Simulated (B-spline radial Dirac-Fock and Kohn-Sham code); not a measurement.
**Photoabsorption cross section of Hs by shell**

System: atomic hassium, [Rn] 5f14 6d6 7s2 (predicted ground configuration).

The run's input, task.json:

```json
{"items": [{
  "Z": 108,
  "q": 0,
  "cfg": [[1, 0, 2], [2, 0, 2], [2, 1, 6], [3, 0, 2], [3, 1, 6], [3, 2, 10], [4, 0, 2], [4, 1, 6], [4, 2, 10], [4, 3, 14], [5, 0, 2], [5, 1, 6], [5, 2, 10], [5, 3, 14], [6, 0, 2], [6, 1, 6], [6, 2, 6], [7, 0, 2]],
  "A": 269,
  "rrms": 5.9666,
  "do": ["binding", "quiet", "photo"],
  "hv": [29.5, 47.2, 62.0, 92.2, 113.0, 123.0, 147.0, 213.0, 270.0, 367.0, 404.0, 433.0, 562.0, 580.0, 666.0, 1260.0, 4410.0, 12700.0, 37700.0, 40000.0, 65200.0, 90200.0, 102000.0, 116000.0]
}]}
```

Command: `python xray_run.py task.json out`

Level of theory: a relativistic central-field model (Hartree-Slater potential of the initial state, Latter tail, multipole expansion of the photon field, Dirac-Fock thresholds); a radial B-spline solver.

Computed thresholds (eV): K 173036.5, L1 34770.5, L2 33712.8, L3 24995.3, M1 9301.7, M2 8810.1, M3 6705.6, M4 5959.6, M5 5587.0, N1 2638.6, N2 2404.2, N3 1809.3, N4 1447.3, N5 1347.4, N6 870.2, N7 842.0, O1 668.4, O2 565.4, O3 403.3, O4 252.1, O5 228.3, O6 51.07, O7 46.67, P1 115.8, P2 79.21, P3 47.90, P4 9.09, P5 7.35, Q1 9.26.

```
photon energy (eV)  total (b)  K (%)  L (%)  M (%)  N (%)  O (%)  P (%)  Q (%)
              29.5  2.532e+07      –      –      –      –      –   98.0    2.0
                62  8.065e+06      –      –      –      –   21.1   77.9    1.1
              92.2  1.245e+07      –      –      –      –   69.1   30.6    0.3
               113  2.213e+07      –      –      –      –   90.6    9.3    0.1
               123  2.704e+07      –      –      –      –   92.9    7.0    0.1
               147  2.515e+07      –      –      –      –   95.6    4.4    0.1
               213  3.580e+06      –      –      –      –   88.2   11.6    0.2
               270  1.369e+06      –      –      –      –   81.7   18.0    0.4
               367     729700      –      –      –      –   80.2   19.4    0.4
               404     788200      –      –      –      –   84.2   15.5    0.3
               433  1.067e+06      –      –      –      –   89.4   10.3    0.2
               562  1.105e+06      –      –      –      –   92.8    7.0    0.1
               580  1.170e+06      –      –      –      –   93.5    6.4    0.1
               666  1.083e+06      –      –      –      –   94.1    5.8    0.1
              1260  2.729e+06      –      –      –   80.4   18.6    1.0    0.0
              4410     244900      –      –      –   80.6   17.9    1.5    0.0
             12700      68230      –      –   72.7   21.2    5.4    0.7    0.0
             37700      15730      –   72.7   19.8    5.7    1.5    0.3    0.0
             40000      13590      –   72.9   19.6    5.6    1.5    0.3    0.0
             65200       3964      –   73.9   18.9    5.4    1.5    0.3    0.0
             90200       1717      –   74.1   18.7    5.4    1.5    0.3    0.0
            102000       1248      –   74.2   18.7    5.3    1.5    0.3    0.0
            116000      893.3      –   74.2   18.6    5.3    1.5    0.3    0.0
```

Run: 18 s of CPU time on 1 thread of AMD EPYC 7R43 64-Core Processor (shared host), peak memory 0.54 GiB.
